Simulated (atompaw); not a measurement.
**Logarithmic derivatives: promethium, PAW (atompaw)**

```json
{"Element": "Pm", "Generator": "atompaw 4.2.0.5", "Type": "PAW", "Functional": "PBEsol", "Relativity": "scalar-relativistic", "Frozen core": "[Kr] 4d10", "Valence charge": "15", "Reference configuration": "4f5 5s2 5p6 5d0 6s1.5 6p0 (charge +0.5)", "Partial waves": "5s (bound): rc 2.45 bohr; 6s (bound): rc 3.00 bohr; 5p (bound): rc 2.65 bohr; 6p (bound, empty): rc 3.00 bohr; 5d (bound, empty): rc 3.00 bohr; 5d channel at 0.05 Ry: rc 3.00 bohr; 4f (bound): rc 1.60 bohr; 4f channel at 1.45 Ry: rc 1.60 bohr", "Local potential": "bessel scheme, radius 2.50 bohr", "Core correction": "smooth core density matched at 1.60 bohr", "Augmentation charge": "sinc compensation charge, radius 2.50 bohr; PAW radius 3.00 bohr; waves and projectors: custom rrkj gramschmidtortho"}
```

The phase is arctan(r·u′/u) with u = r·R(r), unwrapped; energies in Ry, scanned from -5 to 5 Ry. A pole is an energy at which the radial function vanishes at the test radius. The pseudo phase is shifted by a multiple of π to meet the all-electron one at the reference energy, and phase errors are pseudo minus all-electron; the curves can meet again beyond the range given. Levels narrower than the energy grid can be missing from the lists of poles.

Question: For each channel, where are the poles, and over which energies does the pseudopotential scatter like the atom?

Answer:

```json
{"channel": "s", "radius (bohr)": "3.02", "reference energy (Ry)": "-0.43", "poles, all-electron": "-3.23, 2.33", "poles, pseudo": "-3.23, 2.07", "unbroken range about the reference energy with phases within 0.05 rad": "below 2.8", "phase error 1 Ry above the reference energy (rad)": "-0.014"}
{"channel": "p", "radius (bohr)": "3.02", "reference energy (Ry)": "-0.23", "poles, all-electron": "-1.71, 3.56", "poles, pseudo": "-1.71, 2.68", "unbroken range about the reference energy with phases within 0.05 rad": "below 0.6", "phase error 1 Ry above the reference energy (rad)": "-0.089"}
{"channel": "d", "radius (bohr)": "3.02", "reference energy (Ry)": "-0.33", "poles, all-electron": "0.46", "poles, pseudo": "0.46", "unbroken range about the reference energy with phases within 0.05 rad": "below 2.2", "phase error 1 Ry above the reference energy (rad)": "+0.000"}
{"channel": "f", "radius (bohr)": "3.02", "reference energy (Ry)": "-0.37", "poles, all-electron": "-0.32, 3.10", "poles, pseudo": "-0.32, 3.13", "unbroken range about the reference energy with phases within 0.05 rad": "below 4.6", "phase error 1 Ry above the reference energy (rad)": "+0.001"}
```

Phases in the f channel:

```tsv
E (Ry)	all-electron	pseudo
-5.00	1.428	1.428
-4.76	1.425	1.425
-4.52	1.421	1.421
-4.28	1.417	1.417
-4.04	1.413	1.413
-3.80	1.409	1.409
-3.56	1.404	1.404
-3.32	1.398	1.399
-3.08	1.393	1.393
-2.84	1.386	1.386
-2.60	1.379	1.379
-2.36	1.371	1.371
-2.12	1.361	1.361
-1.88	1.350	1.350
-1.64	1.337	1.337
-1.40	1.321	1.321
-1.16	1.300	1.300
-0.92	1.270	1.270
-0.68	1.212	1.213
-0.44	0.779	0.779
-0.20	-1.788	-1.788
0.04	-1.895	-1.895
0.28	-1.975	-1.975
0.52	-2.078	-2.077
0.76	-2.243	-2.242
1.00	-2.552	-2.551
1.24	-3.145	-3.145
1.48	-3.818	-3.818
1.72	-4.205	-4.205
1.96	-4.402	-4.401
2.20	-4.516	-4.514
2.44	-4.590	-4.588
2.68	-4.644	-4.641
2.92	-4.686	-4.682
3.16	-4.721	-4.717
3.40	-4.754	-4.747
3.64	-4.785	-4.777
3.88	-4.818	-4.806
4.12	-4.854	-4.837
4.36	-4.899	-4.872
4.60	-4.957	-4.914
4.84	-5.045	-4.970
```

Timing: the atompaw run behind this needed 7.7 s of wall time on one thread (processor not recorded).
